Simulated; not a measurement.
Results of a calculation; reference values are marked as such.
All-electron atom: neutral silver in [Kr] 4d10 5s1. Code: a radial shooting solver on a logarithmic mesh with Libxc functionals. Model: non-relativistic Kohn-Sham, LDA (Slater exchange, Perdew-Wang correlation), spin-polarised, spherical densities, point nucleus; open shells are filled with parallel spins first (spin-orbit coupling, left out, can overturn this in heavy ions); relativity is left out, which matters for an element this heavy.

X-ray form factor f0, the Fourier transform of the density (f0(0) = 47):

sin(theta)/lambda (1/angstrom)  f0 (electrons)
0.05                                    46.141
0.1                                     43.940
0.15                                    41.081
0.2                                     38.040
0.25                                    35.069
0.3                                     32.299
0.4                                     27.602
0.5                                     24.069
0.6                                     21.477
0.8                                     17.902
1                                       15.124
1.25                                    12.027
1.5                                      9.494
2                                        6.498

Timing: the run behind this took 0.32 s (wall time) on one thread (processor not recorded).
